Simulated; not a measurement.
Computed with an electronic-structure code on PBE0-D4/def2-TZVP structures; ΔE is electronic, products minus reactants. CBS: MP2 limit from def2 TZ/QZ plus the TZ coupled-cluster correction, frozen cores. This one scheme is used for every species. DFT in def2-TZVPP. HSE06 is defined as in plane-wave codes. Each species was taken in one conformer, which may not be the lowest.

Consider the formal loss of a carbene: `FBOCF` → `[CH]F` + `OBF`.

```json
{"level": "PBE-D4", "ΔE (eV)": "3.71"}
{"level": "B97M-V", "ΔE (eV)": "3.60"}
{"level": "HSE06-D4", "ΔE (eV)": "3.80"}
{"level": "BHLYP-D4", "ΔE (eV)": "3.64"}
{"level": "ωB97X-V", "ΔE (eV)": "3.65"}
{"level": "PBE0", "ΔE (eV)": "3.76"}
{"level": "CCSD(T)/def2-TZVPP", "ΔE (eV)": "3.50"}
{"level": "HF/def2-QZVPP", "ΔE (eV)": "3.22"}
```

Problem. What does CCSD(T)/CBS give? (Estimate.)

Solution. Computed: +3.53 eV. The listed levels differ from it by 0.18, 0.07, 0.27, 0.11, 0.12, 0.23, -0.03, -0.31 eV.

Problem. What do rigid-rotor, harmonic-oscillator terms from PBE0-D4/def2-TZVP frequencies (298.15 K, 1 bar) make of the CCSD(T)/CBS value? (Estimate.)

Solution. Computed: ΔZPE = -0.25 eV, ΔH = +3.34 eV, ΔS = 165 J/(mol·K), ΔG = +2.83 eV.

Largest T1 diagnostic among the species: 0.018.

Leaving LDA and LC-ωPBE aside and taking each functional with its dispersion term where it has one, the values, not all of them listed here, spread over 0.40 eV, from BLYP-D4 to r2SCAN0-D4. LDA lies +0.60 eV from PBE without D4. From PBE to PBE0 (25 % exact exchange), in def2-TZVPP and without D4, ΔE moves by +0.10 eV. The D4 term adds +0.08 eV with B3LYP and +0.04 eV with PBE0; it sums over pairs of atoms, weighted by their polarisabilities, and B3LYP, whose exchange is more repulsive, gets the larger term.

B3LYP here is the variant with VWN-RPA as its local correlation; programs differ in this.

CCSD(T)/CBS has its own doubt, a few kJ/mol and more with outer-core shells, so smaller differences from it don't rank the levels.

Wall-clock times of runs on species here (3 to 8 atoms): PBE0-D4/def2-TZVPP single point (3 runs), 0.71 to 4.8 s each; PBE-D4/def2-TZVPP single point (3 runs), 0.75 to 4.2 s each; LC-wPBE/def2-TZVPP single point (2 runs), 0.96 to 4.2 s each; wB97X-V/def2-TZVPP single point (3 runs), 1.5 to 12 s each; PBE0-D4/def2-TZVP relaxation (3 runs), 6 to 43 s each; CCSD(T)/def2-QZVPP single point (2 runs), 8.5 to 80 s each. They ran on 2 threads of Arm Neoverse N1 (where recorded). Some hosts were shared with other jobs. The program was a development build.
